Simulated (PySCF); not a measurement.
# Finite-field polarisability of Xe²⁺ (xenon, charge +2)

[Kr] 4d10 5s2 5p4, high-spin 3P determinant. All numbers are calculated (PySCF 2.14, a scalar-relativistic core potential, in aug-cc-pVTZ-PP with one added diffuse shell each of d, f type with ECP28MDF (6s5p5d3f, 67 functions)). Frozen: 4s2 4p6 4d10. Energy changes in a uniform field (μhartree):

| axis | F (au) | HF | MP2 | CCSD | CCSD(T) |
| --- | --- | --- | --- | --- | --- |
| x | 0.0039 | -97.789 | -97.553 | -97.342 | -97.357 |
| x | 0.0078 | -391.191 | -390.251 | -389.412 | -389.472 |
| y | 0.004 | -102.098 | -102.574 | -102.282 | -102.408 |
| y | 0.008 | -408.466 | -410.372 | -409.205 | -409.708 |

By symmetry the remaining axis equals x.

(1) Derive α along x at CCSD(T) from the two fields.

(2) And the mean polarisability at each level?

## Answers

(1) With ΔE = −αF²/2 − γF⁴/24, α = −(16 ΔE(F) − ΔE(2F))/(6F²) = 12.80 bohr³.

(2) The components xx, yy, zz at CCSD(T) are 12.80, 12.80, 12.80, the third axis being equal by symmetry to one of the two computed. Means: HF 12.83, MP2 12.83, CCSD 12.79, CCSD(T) 12.80 bohr³.
